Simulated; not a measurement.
The gradient vanishes at this geometry of MnH2.

```xyz
3

Mn     0.0000     0.0001    -0.0018
H      1.6917     0.0194     0.0154
H     -1.6917    -0.0195    -0.0136
```
Charge 0, spin multiplicity 6.

### Question
Minimum or saddle, according to B3LYP (VWN5)/def2-TZVP, unrestricted as run?

### Answer
Minimum. Harmonic wavenumbers (cm⁻¹): 251, 251, 1614, 1690. No other multiplicity that converged ends lower. At this point <S²> = 8.77.
